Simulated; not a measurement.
Results of a calculation; reference values are marked as such.
Task: The mean radii <r> (bohr) of the occupied orbitals of an atom or ion are listed with their occupations. Level of theory: scalar-relativistic Kohn-Sham, SCAN, spin-polarised, spherical densities, finite nucleus; meta-GGA in the generalised Kohn-Sham scheme; Fermi nuclear charge, rms radius of each element as measured or else 0.836 A^(1/3) + 0.57 fm (a radial shooting solver on a logarithmic mesh with Libxc functionals).

| orbital | occ. | <r> |
|---|---|---|
| 1s up | 1 | 0.009980 |
| 1s down | 1 | 0.009980 |
| 2s up | 1 | 0.04188 |
| 2s down | 1 | 0.04188 |
| 2p up | 3 | 0.04204 |
| 2p down | 3 | 0.04204 |
| 3s up | 1 | 0.1093 |
| 3s down | 1 | 0.1093 |
| 3p up | 3 | 0.1186 |
| 3p down | 3 | 0.1186 |
| 3d up | 5 | 0.1095 |
| 3d down | 5 | 0.1095 |
| 4s up | 1 | 0.2332 |
| 4s down | 1 | 0.2332 |
| 4p up | 3 | 0.2609 |
| 4p down | 3 | 0.2609 |
| 4d up | 5 | 0.2696 |
| 4d down | 5 | 0.2696 |
| 4f up | 7 | 0.2565 |
| 4f down | 7 | 0.2565 |
| 5s down | 1 | 0.4623 |
| 5s up | 1 | 0.4623 |
| 5p down | 3 | 0.5326 |
| 5p up | 3 | 0.5326 |
| 5d down | 5 | 0.6014 |
| 5d up | 5 | 0.6014 |
| 6s down | 1 | 0.9559 |
| 6s up | 1 | 0.9544 |
| 5f up | 7 | 0.7293 |
| 5f down | 7 | 0.7294 |
| 6p down | 3 | 1.203 |
| 6p up | 3 | 1.203 |
| 7s up | 1 | 2.589 |
| 6d up | 5 | 1.870 |
| 6d down | 5 | 1.837 |

Name the element and its charge. Open shells, if any, are filled with parallel spins first.

Result: Z = 111, roentgenium, charge 0: Rg in [Rn] 5f14 6d10 7s1. The 1s radius gives Z: for a bare nucleus <r> = (2 gamma + 1)/(2Z) with gamma = sqrt(1 - (Z/c)^2), 0.009788 bohr for Z = 111, and screening makes it slightly larger (0.009980 here). The occupations add up to 111, and the charge is Z minus that.

Timing: the run behind this took 0.37 s of wall time on one thread (processor not recorded).
